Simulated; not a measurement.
Reactions of BH5OSi2, SMILES `[SiH3][SiH]1BO1`.

Computed with an electronic-structure code on PBE0-D4/def2-TZVP structures; ΔE is electronic, products minus reactants. CCSD(T)/CBS adds triple-zeta CCSD(T) − MP2 to the extrapolated MP2 energy (def2 sets, frozen cores). This one scheme is used for every species. Elements past krypton have def2 core potentials. For Ge, In outer-core shells are correlated without core-valence functions, which leaves a few kJ/mol of doubt a bond. Scalar relativity is left out up to krypton. One conformer a species, not always the lowest.

**Question.** Order these by ΔE at CCSD(T)/CBS, lowest first. (Best estimate.)
A. `[SiH3][SiH]1BO1` + `CNB(F)F` → `F[SiH]1BO1` + `CNB(F)[SiH3]`
B. `[SiH3][SiH]1BO1` + CH₃OH → `OC[SiH]1BO1` + SiH₄
C. `[SiH3][SiH]1BO1` + `OB(O)Cl` → `OB(Cl)O[SiH3]` + `B1O[SiH2]1`
D. `[SiH3][SiH]1BO1` + `[CH3][In]([NH2])[OH]` → `[CH3][In]([NH2])[O][SiH3]` + `B1O[SiH2]1`
E. `[SiH3][SiH]1BO1` + `O[Si]1(O)CO1` → `O[Si]1(O[SiH3])CO1` + `B1O[SiH2]1`
F. `[SiH3][SiH]1BO1` + `O[CH2][GeH2][SiH3]` → `OC[SiH]1BO1` + `[SiH3][GeH2][SiH3]`

**Answer.** D (-107.3 kJ/mol), E (-97.7 kJ/mol), C (-83.6 kJ/mol), F (-32.0 kJ/mol), B (+17.7 kJ/mol), A (+25.7 kJ/mol).

Largest T1 diagnostic: 0.017, for `B1O[SiH2]1`.

Wall times of runs on species here: PBE0-D4/def2-TZVP vibrational analysis (12 runs), 9 s to 4 min each. They ran on 2 to 4 threads of various AMD EPYC, Arm Neoverse and Intel Xeon processors (where recorded), plus one NVIDIA H100 GPU for one of the runs. Some shared hosts and GPUs; development build.
